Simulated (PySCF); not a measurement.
Screening by computed properties: pick the candidate that meets the target.

Species are written as SMILES; each is one conformer at its optimised geometry, gas phase, non-relativistic unless stated; the electronic structure was computed with PySCF and density fitting.

The conformers computed, where there is a choice (atom-mapped SMILES and torsion angles):
- `[F:1][CH:2]([F:3])[C:4]([F:5])([F:6])[Si@@H:7]1[CH2:8][SiH2:9][SiH2:10]1`: F1–C2–C4–F5 -69°, C2–C4–Si7–C8 177°
- `[CH2:1]=[CH:2]/[CH:3]=[N:4]/[N:5]([CH2:6][CH3:7])[CH:8]1[CH2:9][CH2:10]1`: C1–C2–C3–N4 180°, C3–N4–N5–C6 -175°, N4–N5–C6–C7 -81°, N4–N5–C8–C9 147°
- `[CH3:1][CH2:2][c:3]1[cH:4][n:5][n:6]([CH2:7][CH3:8])[c:9]1[CH3:10]`: C1–C2–C3–C4 -94°, N5–N6–C7–C8 88°
- `[CH3:1][c:2]1[cH:3][n:4][n:5]([C:6]([CH3:7])([CH3:8])[CH3:9])[cH:10]1`: N4–N5–C6–C7 120°

The conformers of `C=C[C@@H]1CNN=C1C(C)C` aren't listed.

(1) Wanted: HOMO energy above -6 eV (PBE0/pcSseg-1) and HOMO–LUMO gap below 5.4 eV (PBE0/pcSseg-1), at GFN2-xTB geometries. Which candidate meets both?
A. `CCc1cnn(CC)c1C`
B. `FC(F)C(F)(F)[Si@@H]1C[SiH2][SiH2]1`
C. `n1(ncc(c1)C)C(C)(C)C`
D. `N(C1CC1)(CC)/N=C/C=C`
E. `C=C[C@@H]1CNN=C1C(C)C`

Answers

(1) D. Computed values:
```
                           species  HOMO energy  HOMO–LUMO gap
FC(F)C(F)(F)[Si@@H]1C[SiH2][SiH2]1     -7.89 eV        6.81 eV
              n1(ncc(c1)C)C(C)(C)C     -6.61 eV        7.43 eV
                    CCc1cnn(CC)c1C     -6.40 eV        7.11 eV
             C=C[C@@H]1CNN=C1C(C)C     -5.84 eV        5.69 eV
              N(C1CC1)(CC)/N=C/C=C     -5.54 eV        5.14 eV
```

Time and hardware: 5 timed runs behind this (PBE0/pcSseg-1 NMR shielding; inputs of 18 to 24 atoms) needed 44 s to 1.8 min of wall time each (median 68 s), on one thread of various Arm Neoverse processors (where recorded). Some hosts were shared with other jobs, which can slow a run.
